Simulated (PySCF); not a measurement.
**Telling isomers of C$_{7}$H$_{14}$O$_{2}$Si apart by NMR**

PySCF calculation with NMR shieldings at PBE0/pcSseg-1/GIAO and coordinates at the GFN2-xTB level; rapidly exchanging positions averaged, one conformer, non-relativistic, gas phase.

Scale: ¹H (σref 31.72) and ¹³C (σref 186.93) against TMS (reference shieldings calculated alike). Where no couplings were computed, multiplicities follow the n + 1 count of equivalent neighbours, and m marks all less simple cases (inequivalent or close neighbours, rings, F or P nearby). Shifts are as computed. Against solution values, carbons near 30 ppm lie about +3 ppm off and those near 130 ppm about +5 ppm. Of 1309 compounds with measured shifts, 239 miss one by over three times the rms of a fit or turn the order of signals round; such compounds aren't used in these exercises.

(1) Tabulate the signals of `C[SiH2][C@H](OC1CC1)C(C)=O`, `CC(C)O[C@@H]1C[C@]1([SiH3])C=O` and their relative energies.

(2) What is the quickest way to tell C[SiH2][C@H](OC1CC1)C(C)=O from CC(C)O[C@@H]1C[C@]1([SiH3])C=O?

## Answers

(1) 
```json
{"SMILES": "C[SiH2][C@H](OC1CC1)C(C)=O", "carbon types": "1×C 2×CH 2×CH2 2×CH3", "δC": "217.8, 85.5, 58.0, 30.1, 8.6, 7.1, -9.2", "δH": "4.04 (m, 1H), 3.97 (m, 1H), 3.82 (m, 1H), 3.21 (m, 1H), 2.36 (s, 3H), 0.88 (m, 1H), 0.61 (m, 1H), 0.58 (m, 1H), 0.32 (m, 1H), 0.08 (m, 3H)", "E rel. (kcal/mol)": "0.0"}
{"SMILES": "CC(C)O[C@@H]1C[C@]1([SiH3])C=O", "carbon types": "1×C 3×CH 1×CH2 2×CH3", "δC": "210.6, 78.5, 67.1, 26.1, 25.8, 23.3, 22.4", "δH": "9.47 (s, 1H), 3.83 (s, 3H), 3.72 (m, 1H), 3.39 (m, 1H), 1.58 (m, 1H), 1.28 (d, 3H), 1.25 (d, 3H), 1.11 (m, 1H)", "E rel. (kcal/mol)": "6.4"}
```

Energies are electronic energies at PBE0/pcSseg-1 on these geometries, without zero-point or thermal terms, each for the one conformer computed, which needn't be the lowest.

(2) Both give the same number of carbon signals, but DEPT or the intensities differ. The first has a ketone carbonyl carbon (C) at 217.8 ppm, the second an aldehyde carbonyl carbon (CH) at 210.6 ppm. In the proton spectra the most deshielded non-exchanging signals are 4.04 (m, 1H) and 9.47 (s, 1H).

Cost: of two timed runs behind this (PBE0/pcSseg-1 NMR shielding; inputs of 24 atoms), the shorter needed 66 s of wall time and the longer 1.8 min, on one thread of Arm Neoverse N1 or Arm Neoverse V2. The hosts were shared with other jobs, which can slow a run.
